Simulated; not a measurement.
Calculated with an electronic-structure code (gas phase, PBE0-D4/def2-TZVP geometries, no zero-point term in ΔE). CBS: MP2 limit from def2 TZ/QZ plus the TZ coupled-cluster correction, frozen cores. This one scheme is used for every species. DFT in def2-TZVPP. For Ge outer-core shells are correlated without core-valence functions, which leaves a few kJ/mol of doubt a bond. Scalar relativity is left out up to krypton. One conformer a species, not always the lowest.

`C#CC(O)S` + GeH₄ → `C#C[CH](O)[GeH3]` + H₂S  (formal exchange of groups at a C–S bond)

`C#CC(O)S`:

Cartesian coordinates in Å:
```
C 0.444 -0.576 1.833
C 0.428 -0.244 0.680
C 0.369 0.201 -0.703
O 0.126 1.571 -0.822
S -0.800 -0.855 -1.646
H 0.471 -0.879 2.854
H 1.331 0.029 -1.192
H -0.695 1.776 -0.362
H -1.674 -1.023 -0.642
```

GeH₄:

```xyz
5

Ge    0.000    0.000    0.000
H    -0.114    0.750   -1.333
H    -1.039    0.550    0.986
H     1.407    0.196    0.578
H    -0.255   -1.495   -0.230
```

`C#C[CH](O)[GeH3]`:

Cartesian coordinates in Å:
```
C 0.651 0.569 -2.248
C 0.708 0.262 -1.086
C 0.698 -0.075 0.321
O 1.081 1.002 1.162
Ge -1.108 -0.762 0.835
H 0.620 0.833 -3.278
H 1.416 -0.876 0.512
H 0.609 1.788 0.871
H -2.095 0.408 0.689
H -1.526 -1.925 -0.077
H -1.055 -1.224 2.299
```

H₂S:

```xyz
3

S    -0.491   -0.090   -0.367
H     0.507    0.805   -0.354
H    -0.016   -0.715    0.721
```

| level | ΔE (kJ/mol) |
| --- | --- |
| PBE-D4 | -17.6 |
| B2PLYP | -21.5 |

(1) What does CCSD(T)/CBS give? (Best estimate.)

Largest T1 diagnostic among the species: 0.012.

Answers

(1) The calculation gave: -25.0 kJ/mol. The listed levels differ from it by 7.4, 3.5 kJ/mol.

In def2-TZVPP, CCSD(T) changes the Hartree–Fock value by −3.3 kJ/mol (the triples alone add +1.5 kJ/mol) and MP2 changes it by −3.5 kJ/mol.

CCSD(T)/CBS has its own doubt, a few kJ/mol and more with outer-core shells, so smaller differences from it don't rank the levels.

Wall times of runs on species here (3 to 11 atoms): PBE-D4/def2-TZVPP single point (4 runs), 0.2 to 3.5 s each on 2 to 4 threads; PBE0-D4/def2-TZVPP single point (4 runs), 0.25 to 3.8 s each on 2 to 4 threads; PBE0-D4/def2-TZVP vibrational analysis (3 runs), 2.9 s to 2.9 min each on 2 threads; PBE0-D4/def2-TZVP relaxation (4 runs), 0.6 to 44 s each on 2 to 4 threads; CCSD(T)/def2-TZVPP single point (4 runs), 0.3 s to 4.1 min each on 2 to 4 threads. The processor was Arm Neoverse V1 (where recorded). Some hosts were shared, and the program was a development build.
